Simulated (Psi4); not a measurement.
Here is a job for Psi4.
```
memory 2 GB

molecule mol {
1 1
  C    -0.000000   -0.000000   -0.600338
  N     0.000000    0.000000    0.532669
  H    -0.000000   -0.000000   -1.674892
  H     0.000000    0.000000    1.548235
}

set basis def2-svp
set reference rks

energy('pbe0')
print_variables()
```

Problem. What does this run give for the nuclear repulsion energy, number of basis functions, total energy?

Solution. 
```json
{
  "nuclear_repulsion_energy": "29.5385 Eh",
  "number_of_basis_functions": "38",
  "total_energy": "-93.5215 Eh"
}
```
